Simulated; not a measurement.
The same group exchange along the group B, Al, Ga, In.

Computed with an electronic-structure code on PBE0-D4/def2-TZVP structures; ΔE is electronic, products minus reactants. CBS: MP2 limit from def2 TZ/QZ plus the TZ coupled-cluster correction, frozen cores. This one scheme is used for every species. Functionals use def2-TZVPP. Elements past krypton have def2 core potentials. For Ga, Ge, In, Se outer-core shells are correlated without core-valence functions, which leaves a few kJ/mol of doubt a bond. Scalar relativity is left out up to krypton. Each species was taken in one conformer, which may not be the lowest.

| reaction | CCSD(T)/CBS(def2) (kcal/mol) |
| --- | --- |
| `C[Se]B(F)F` + `[F][GeH3]` → `C[Se][GeH2][F]` + `FBF` | -3.3 |
| `C[Se][Al]([F])[F]` + `[F][GeH3]` → `C[Se][GeH2][F]` + `[F][AlH][F]` | ? |
| `C[Se][Ga]([F])[F]` + `[F][GeH3]` → `C[Se][GeH2][F]` + `[F][GaH][F]` | 7.0 |
| `C[Se][In]([F])[F]` + `[F][GeH3]` → `C[Se][GeH2][F]` + `[F][InH][F]` | 8.2 |

Question: Fill in the missing values. (Best estimate.)

Answer: the program gave: `C[Se][Al]([F])[F]` + `[F][GeH3]` → `C[Se][GeH2][F]` + `[F][AlH][F]`: +10.1 kcal/mol.

Largest T1 diagnostic: 0.017, for `[F][InH][F]`.

Wall-clock times of runs on species here (4 to 9 atoms): PBE0-D4/def2-TZVPP single point (10 runs), 0.6 to 4.6 s each; PBE0-D4/def2-TZVP vibrational analysis (10 runs), 9 s to 3 min each. They ran on 2 to 4 threads of various Arm Neoverse and Intel Xeon processors (where recorded). Some hosts were shared with other jobs. The program was a development build.
